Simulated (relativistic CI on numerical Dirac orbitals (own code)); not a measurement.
Radial Dirac CI calculation of Ts LXVI.

Command:

```sh
python run_levels.py task.json out
```

Input:

```
atom Ts  Z=117  charge=65  electrons=52
nucleus A=294  rms_radius_fm=7.9676
hamiltonian dirac-coulomb  breit=on  qed=on  c_scale=1
orbitals kli  potential=per-configuration
slater_scale 1
correlation none
mixing on
grid step=0.0125 r_max=2.3
scf mixing=0.4 start=green max_iterations=150 tolerance=0.0001 node_fill=0.05
configurations
  [Kr] 4d10 4f6
end
```

Output:

```
SCF 1: [Kr] 4d10 4f6
 iter      energy (Ha)   residual   last orbital (Ha)
    1    -49484.148597   1.05e+01   -276.03280
    2    -49933.266423   5.85e+00   -220.13351
    3    -50124.368359   3.28e-01   -161.85351
    4    -50125.365438   2.16e-01   -163.78445
    5    -50125.593795   6.87e-03   -161.85541
    6    -50125.593309   3.59e-04   -161.79965
    7    -50125.593326   1.18e-04   -161.79641
    8    -50125.593335   2.40e-06   -161.79753
orbital energies (Ha): 3d5/2 -381.8103  4s -249.7184  4p1/2 -241.3012  4p3/2 -201.1428  4d3/2 -187.2966  4d5/2 -180.7477  4f5/2 -163.9121  4f7/2 -161.7975
configuration averages (Ha): Dirac-Coulomb, Breit, QED
  4f6                         -50125.593335   92.320402   65.210006
levels: no., configuration, term, J, E (cm-1), weight
   1 4f6                    3P   0                0.0  0.48
   2 4f6                    5D   1           386481.5  0.55
   3 4f6                    3K   6           471651.1  0.21
   4 4f6                    5D   2           484499.8  0.19
   5 4f6                    3F   3           517838.7  0.19
   6 4f6                    3G   4           544950.9  0.17
   7 4f6                    3H   5           547785.9  0.19
   8 4f6                    7F   0           805411.8  0.51
   9 4f6                    5D   2           811074.6  0.37
  10 4f6                    5G   6           850166.8  0.27
  11 4f6                    7F   3           863294.6  0.33
  12 4f6                    3K   7           880609.5  0.31
  13 4f6                    7F   1           890935.2  0.22
  14 4f6                    7F   4           891297.4  0.26
lowest total energy -49975.587146 Ha
end: converged
```

Against the reference input this run has: SCF tolerance 0.0001, nuclear radius 7.9676 fm. The reference run ends at -50066.751270 Ha with Breit and QED terms. With a changed speed of light or nuclear radius the levels are not those of the real ion, and the QED model is not rescaled.
